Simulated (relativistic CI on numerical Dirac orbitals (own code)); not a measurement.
## Electric-dipole lines of Fr LXV

Calculated at this level of theory: Dirac-Coulomb-Breit CI, separate exchange-only KLI orbitals for each configuration, model QED, unscaled Slater integrals (own radial code, finite nucleus).

Configurations in the expansion (outside the closed core [Ne]): 3s2 3p6 3d5, 3s2 3p5 3d6, 3s2 3p4 3d7, 3s 3p6 3d6, 3p6 3d7, 3s 3p5 3d7, 3s2 3p6 3d4 4s, 3s2 3p6 3d4 4p, 3s2 3p4 3d6 4s, 3s2 3p6 3d4 4d, 3s2 3p4 3d6 4p, 3s2 3p5 3d5 4s, 3s2 3p6 3d4 4f, 3s 3p5 3d6 4s, 3s2 3p5 3d5 4p, 3s 3p5 3d6 4p, 3s2 3p6 3d3 4s2, 3s 3p6 3d5 4s, 3s2 3p6 3d3 4s 4p, 3p6 3d6 4p. Levels of other configurations are missing.

| λ vac (nm) | Lower | Upper | A (s⁻¹) | gf | Branching (%) |
| --- | --- | --- | --- | --- | --- |
| 1.0487 | 3s2 3p6 3d5 4G_11/2 [12] | 3s2 3p5 3d6 2G°_9/2 [261] | 7.96e+12 | 1.31e+00 | 39.0 |
| 1.0557 | 3s2 3p6 3d5 2G_7/2 [20] | 3s2 3p5 3d6 2F°_5/2 [272] | 1.20e+13 | 1.21e+00 | 54.0 |
| 1.0573 | 3s2 3p6 3d5 2I_13/2 [15] | 3s2 3p5 3d6 2H°_11/2 [259] | 1.62e+13 | 3.26e+00 | 66.5 |
| 1.0633 | 3s2 3p6 3d5 6S_5/2 [2] | 3s2 3p5 3d6 4D°_7/2 [193] | 4.98e+12 | 6.75e-01 | 25.5 |
| 1.0640 | 3s2 3p5 3d6 2I°_13/2 [57] | 3s2 3p4 3d7 4G_11/2 [354] | 1.61e+13 | 3.28e+00 | 60.7 |
| 1.0653 | 3s2 3p5 3d6 4I°_15/2 [53] | 3s2 3p4 3d7 4H_13/2 [351] | 1.89e+13 | 4.50e+00 | 70.7 |
| 1.0660 | 3s2 3p6 3d5 2H_11/2 [4] | 3s2 3p5 3d6 2G°_9/2 [199] | 1.41e+13 | 2.41e+00 | 64.6 |
| 1.0680 | 3s2 3p6 3d5 2H_11/2 [30] | 3s2 3p5 3d6 2G°_9/2 [303] | 1.30e+13 | 2.22e+00 | 68.7 |
| 1.0684 | 3s2 3p6 3d5 2H_11/2 [30] | 3s2 3p5 3d6 2H°_11/2 [301] | 1.38e+13 | 2.83e+00 | 76.6 |
| 1.0694 | 3s2 3p6 3d5 2G_9/2 [32] | 3s2 3p5 3d6 2F°_7/2 [308] | 1.49e+13 | 2.04e+00 | 75.9 |
| 1.0733 | 3s2 3p6 3d5 2G_9/2 [6] | 3s2 3p5 3d6 2G°_9/2 [199] | 5.95e+12 | 1.03e+00 | 27.2 |
| 1.0753 | 3s2 3p6 3d5 2F_7/2 [8] | 3s2 3p5 3d6 2D°_5/2 [208] | 1.25e+13 | 1.30e+00 | 58.7 |
| 1.0760 | 3s2 3p6 3d5 4G_7/2 [3] | 3s2 3p5 3d6 4D°_7/2 [193] | 6.01e+12 | 8.34e-01 | 30.7 |
| 1.0812 | 3s2 3p6 3d5 2H_9/2 [19] | 3s2 3p5 3d6 2H°_9/2 [249] | 6.72e+12 | 1.18e+00 | 53.4 |
| 1.0843 | 3s2 3p6 3d5 2G_9/2 [6] | 3s2 3p5 3d6 4D°_7/2 [193] | 5.82e+12 | 8.21e-01 | 29.8 |
| 1.0900 | 3s2 3p6 3d5 4G_11/2 [12] | 3s2 3p5 3d6 4H°_11/2 [233] | 4.42e+12 | 9.44e-01 | 46.9 |
| 1.0916 | 3s2 3p6 3d5 2I_13/2 [15] | 3s2 3p5 3d6 2I°_13/2 [238] | 7.40e+12 | 1.85e+00 | 80.5 |
| 1.0962 | 3s2 3p6 3d5 4G_11/2 [12] | 3s2 3p5 3d6 4F°_9/2 [230] | 4.60e+12 | 8.29e-01 | 46.8 |
| 1.1874 | 3s2 3p5 3d6 4G°_11/2 [37] | 3s 3p6 3d6 4F_9/2 [287] | 1.24e+13 | 2.61e+00 | 63.4 |
| 1.1900 | 3s2 3p5 3d6 6F°_11/2 [47] | 3s 3p6 3d6 6D_9/2 [319] | 1.15e+13 | 2.44e+00 | 63.5 |
| 2.0347 | 3s2 3p6 3d5 4G_7/2 [3] | 3s2 3p5 3d6 2D°_5/2 [83] | 2.98e+12 | 1.11e+00 | 77.2 |
| 2.0372 | 3s2 3p6 3d5 6S_5/2 [2] | 3s2 3p5 3d6 4D°_3/2 [77] | 2.13e+12 | 5.30e-01 | 68.7 |
| 2.0377 | 3s2 3p6 3d5 2F_7/2 [8] | 3s2 3p5 3d6 2F°_5/2 [88] | 1.83e+12 | 6.83e-01 | 49.9 |
| 2.0389 | 3s2 3p6 3d5 2H_11/2 [4] | 3s2 3p5 3d6 2G°_9/2 [82] | 2.32e+12 | 1.45e+00 | 62.8 |
| 2.0446 | 3s2 3p6 3d5 2G_9/2 [6] | 3s2 3p5 3d6 2F°_7/2 [84] | 3.36e+12 | 1.68e+00 | 90.7 |
| 2.0453 | 3s2 3p6 3d5 4D_7/2 [13] | 3s2 3p5 3d6 4P°_5/2 [122] | 2.27e+12 | 8.55e-01 | 64.3 |
| 2.0459 | 3s2 3p6 3d5 4G_11/2 [12] | 3s2 3p5 3d6 2H°_9/2 [121] | 2.26e+12 | 1.42e+00 | 66.6 |
| 2.0525 | 3s2 3p6 3d5 2D_5/2 [7] | 3s2 3p5 3d6 2D°_3/2 [86] | 2.59e+12 | 6.54e-01 | 71.7 |
| 2.0561 | 3s2 3p6 3d5 2I_13/2 [15] | 3s2 3p5 3d6 2H°_11/2 [125] | 3.21e+12 | 2.44e+00 | 86.5 |
| 2.0577 | 3s2 3p6 3d5 4G_9/2 [14] | 3s2 3p5 3d6 2F°_7/2 [120] | 2.43e+12 | 1.23e+00 | 72.3 |
| 2.0583 | 3s2 3p6 3d5 2D_5/2 [1] | 3s2 3p5 3d6 2P°_3/2 [45] | 3.15e+12 | 7.99e-01 | 98.6 |
| 2.0627 | 3s2 3p6 3d5 2D_5/2 [1] | 3s2 3p5 3d6 2D°_5/2 [44] | 3.55e+12 | 1.36e+00 | 98.8 |
| 2.0659 | 3s2 3p6 3d5 2G_9/2 [6] | 3s2 3p5 3d6 2G°_9/2 [82] | 1.06e+12 | 6.80e-01 | 28.7 |
| 2.0721 | 3s2 3p6 3d5 2G_9/2 [25] | 3s2 3p5 3d6 2F°_7/2 [135] | 2.60e+12 | 1.34e+00 | 73.9 |
| 2.0875 | 3s2 3p6 3d5 2H_11/2 [30] | 3s2 3p5 3d6 2G°_9/2 [149] | 2.89e+12 | 1.89e+00 | 88.4 |
| 2.0878 | 3s2 3p6 3d5 6S_5/2 [2] | 3s2 3p5 3d6 2F°_5/2 [68] | 1.19e+12 | 4.65e-01 | 84.7 |
| 2.0925 | 3s2 3p6 3d5 4G_7/2 [3] | 3s2 3p5 3d6 2F°_7/2 [75] | 1.07e+12 | 5.60e-01 | 57.5 |
| 2.0940 | 3s2 3p6 3d5 2H_11/2 [4] | 3s2 3p5 3d6 2H°_11/2 [76] | 2.80e+12 | 2.21e+00 | 95.8 |
| 2.1004 | 3s2 3p6 3d5 2H_11/2 [4] | 3s2 3p5 3d6 2G°_9/2 [74] | 8.22e+11 | 5.44e-01 | 33.2 |
| 2.1290 | 3s2 3p6 3d5 2G_9/2 [6] | 3s2 3p5 3d6 2G°_9/2 [74] | 1.35e+12 | 9.17e-01 | 54.4 |
| 2.1331 | 3s2 3p6 3d5 4G_7/2 [3] | 3s2 3p5 3d6 4D°_7/2 [69] | 1.01e+12 | 5.49e-01 | 73.8 |
| 2.1384 | 3s2 3p6 3d5 2F_7/2 [8] | 3s2 3p5 3d6 2G°_7/2 [78] | 1.62e+12 | 8.86e-01 | 84.2 |
| 2.1524 | 3s2 3p6 3d5 2D_5/2 [1] | 3s2 3p5 3d6 4D°_7/2 [42] | 1.08e+12 | 6.01e-01 | 96.4 |
| 2.1659 | 3s2 3p6 3d5 4G_11/2 [12] | 3s2 3p5 3d6 4G°_11/2 [107] | 1.42e+12 | 1.20e+00 | 89.4 |
| 2.1727 | 3s2 3p6 3d5 2I_13/2 [15] | 3s2 3p5 3d6 2I°_13/2 [109] | 1.53e+12 | 1.52e+00 | 91.5 |

Terms are leading LS components. Brackets give the number of a level in order of energy, since labels repeat. The list gives strong lines, with weight on those to low levels, without lines whose two gauges differ by over a factor of 2.5, among the lowest 400 of 9879 levels, so that lines to higher ones, which can be the strongest, are missing. Levels whose partners in the same complex of configurations lie outside the list can be far off, and so can their lines. Rates are taken at the computed energies, electric ones in the length gauge.

At this charge energies of transitions that change n are usually good to better than 1 %, and those within a shell (Δn = 0) to a few per cent.

LS names give the leading component of a level, which can be under half, so a name can repeat, a term be missing and a line seem to break the LS rules.

The run behind this took 12 s on one thread (processor not recorded).
